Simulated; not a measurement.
A geometry relaxed with PBE0-D3(BJ)/def2-TZVP, charge 0, multiplicity 1:

```xyz
8

O     -1.3232    -0.8193    -0.5688
Ge     0.1159     0.2009    -0.4557
O      1.4479    -0.7923     0.1473
O     -0.2014     1.4703     0.7329
H     -1.1542    -1.6973    -0.2167
H      0.4593     0.8024    -1.8140
H      1.7158    -0.5152     1.0275
H     -1.0600     1.3505     1.1475
```

**Question.** Write the SMILES and the bond lengths and angles.

**Answer.** `[OH][GeH]([OH])[OH]`
Bonded distances (Å): O1–Ge2 1.768, O1–H5 0.961, Ge2–O3 1.768, Ge2–O4 1.768, Ge2–H6 1.525, O3–H7 0.961, O4–H8 0.961. Bond angles (°): Ge2–O1–H5 111.1, O1–Ge2–O3 108.1, O1–Ge2–O4 108.1, O1–Ge2–H6 110.7, O3–Ge2–O4 108.0, O3–Ge2–H6 110.8, O4–Ge2–H6 110.9, Ge2–O3–H7 111.1, Ge2–O4–H8 111.2.
